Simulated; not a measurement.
Task: Coulomb parameter of the 5f shell of the americium ion Am+ in the model configuration [Rn] 5f6 6d1 7s1, as a second difference U = [E(n + 0.5) + E(n - 0.5) - 2 E(n)] / (0.5)^2 with all orbitals relaxed. "Bare": the charge of the atom changes with n. "Screened": the 6d shell takes up the change at fixed total charge, which measures U(5f,5f) + U(6d,6d) - 2 U(5f,6d). All-electron calculation, Dirac Kohn-Sham, BLYP, spin-unpolarised, spherical densities, finite nucleus; open shells are shared between the two j in proportion to 2j + 1; Fermi nuclear charge, rms radius 5.9048 fm. Program: a radial shooting solver on a logarithmic mesh with Libxc functionals. Estimate both.

Result: U(bare) = 11.678 eV, U(screened by 6d) = 2.515 eV, against the Slater integral F0(5f,5f) = 19.192 eV with frozen orbitals.

Cost: 5 timed runs behind this took 0.17 to 0.18 s of wall time each (median 0.18 s), on one thread (processor not recorded).
